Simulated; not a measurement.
P3+, 12 electrons, occupied as [He] 2s2 2p5.75 3s2 4s0.25 (fractional occupations, a model configuration).

Calculated with a radial shooting solver on a logarithmic mesh with Libxc functionals: Dirac Kohn-Sham, Wu-Cohen GGA, spin-unpolarised, spherical densities, finite nucleus; open shells are shared between the two j in proportion to 2j + 1; Fermi nuclear charge, rms radius 3.1889 fm.

Energy parts (eV):
total: -9201.139
kinetic: 9237.318
electron-nucleus: -21442.953
Hartree: 3588.817
exchange-correlation: -584.321

Orbitals (lengths in bohr, moments of r in powers of bohr):
orbital     occ.  eigenvalue (eV)      <r^4>    <r^2>
1s1/2          2        -2133.047  0.0005407  0.01446
2s1/2          2        -219.4660     0.1820   0.3163
2p1/2    1.91667        -171.3779     0.1747   0.2842
2p3/2    3.83333        -170.4343     0.1775   0.2867
3s1/2          2         -48.0341      14.26    3.036
3p1/2          0         -37.6078      21.40    3.651
3p3/2          0         -37.5056      21.60    3.669
3d3/2          0         -23.4766      48.66    5.238
3d5/2          0         -23.4711      48.72    5.241
4s1/2       0.25         -18.5718      338.7    15.47
4f5/2          0          -9.7595      986.0    25.61
4f7/2          0          -9.7592      986.1    25.62

The highest occupied level is 4s1/2 at -18.572 eV. The configuration is held as typed, so some empty levels lie below it. The density falls to 0.001 e/bohr^3 at r = 3.36 bohr. The electron density at the nucleus is 2394 e/bohr^3.

Run time: the run behind this took 0.11 s on one thread (processor not recorded).
